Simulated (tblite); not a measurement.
Species: C3H9Cl2FGa2.
Cartesian coordinates in Å at the GFN2-xTB level; atoms count from 1:
```
atom  x, y, z in Å
C1     3.855   -0.214    0.002
Ga2    2.070   -1.004    0.496
F3     0.751   -0.522   -0.909
Ga4   -0.641    0.806   -0.030
C5    -2.311   -0.379    0.018
C6    -3.320    0.512    0.737
Cl7   -2.382    1.812    1.537
Cl8    0.783    0.469    1.716
H9     4.700   -0.834    0.306
H10    3.966    0.769    0.470
H11    3.905   -0.079   -1.081
H12    1.531   -2.396    0.917
H13   -0.199    2.067   -0.798
H14   -2.098   -1.270    0.622
H15   -2.727   -0.738   -0.927
H16   -4.003    1.008    0.048
H17   -3.888    0.005    1.516
```

Computed values, GFN2-xTB/tblite, gas phase, harmonic and unscaled. This tight-binding method is rough: wavenumbers can miss measured ones by several per cent, in bad cases by 10 to 20. Modes of hydrogen on gallium can be 10 to 20 % off. One conformer, not necessarily the lowest. The optimisation stopped once no atom felt more than 0.01 eV/Å.

Lowest wavenumbers of the output (negative numbers stand for imaginary wavenumbers):
```
mode    cm-1
  1     -58.1
  2      29.8
  3      52.5
  4      62.9
  5      70.2
  6      98.9
  7     102.4
  8     122.9
```

Problem. Is this structure a minimum?

Solution. Not by this Hessian. 1 mode is imaginary beyond 20i (58i cm⁻¹), so at this level the point lies at or near a first-order saddle. The curvature is small, so loose convergence or finite differences may be the whole cause.

Problem. Which atoms move in the imaginary mode?

Solution. 58i: H11 34 %, H10 34 %, H9 31 %. These are shares of the mass-weighted motion.

Problem. What is the remedy?

Solution. Step along that mode in both directions, optimise again with tighter thresholds and repeat the frequencies. The zero-point energy of this point (65.0 kcal/mol) counts the 44 real modes alone, and thermal corrections from it aren't those of a minimum.

Time and hardware: the GFN2-xTB harmonic vibrations run behind this (17 atoms in its input) needed 1.6 s of wall time on one thread of Arm Neoverse N1, with a peak memory of 0.18 GiB. The host was shared with other jobs.
